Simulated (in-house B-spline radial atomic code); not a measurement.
Response of the rutherfordium ion Rf²⁺ as one setting changes: the radius of a hard wall (bohr). Method: PBE. A dash marks a strongly mixed or unbound state. A box has no continuum, so excitations may lie above minus the highest level. Computed with an all-electron radial atomic-structure program (B-spline basis): linear response of the closed shell [Rn] 5f14 7s2 with the functional's adiabatic kernel; scalar-relativistic (spin-free one-electron X2C), finite nucleus, no spin-orbit coupling, no double excitations, S, P, D and F terms only; shells from n = 5 respond. Only terms of natural parity with L up to 3 were computed.

Spin-orbit coupling is strong here, so these LS terms don't match observed levels.

| radius of a hard wall (bohr) | lowest 1P (eV) | lowest 3P, Tamm-Dancoff (eV) | minus highest occupied level (eV) | α (bohr³) |
| --- | --- | --- | --- | --- |
| 5.5 | 7s → 7p 9.691 | 7s → 7p 7.871 | 19.503 | 22.27 |
| 6.5 | ? | ? | ? | ? |
| 8 | ? | ? | ? | ? |
| 10 | 7s → 7p 8.185 | 7s → 7p 6.657 | 20.214 | 29.33 |
| 15 | 7s → 7p 8.177 | 7s → 7p 6.654 | 20.214 | 29.35 |

Question: What belongs in the row for 6.5?

Answer: lowest 1P (eV): 7s → 7p 8.726; lowest 3P, Tamm-Dancoff (eV): 7s → 7p 7.048; minus highest occupied level (eV): 20.054; α (bohr³): 26.68.

Question: What belongs in the row for 8?

Answer: lowest 1P (eV): 7s → 7p 8.278; lowest 3P, Tamm-Dancoff (eV): 7s → 7p 6.713; minus highest occupied level (eV): 20.201; α (bohr³): 28.96.

Run times: 5 timed runs behind this needed 1.1 to 1.3 s of wall time each (median 1.2 s), on one thread of AMD EPYC 9R14 (Zen 4). The hosts were shared with other jobs.
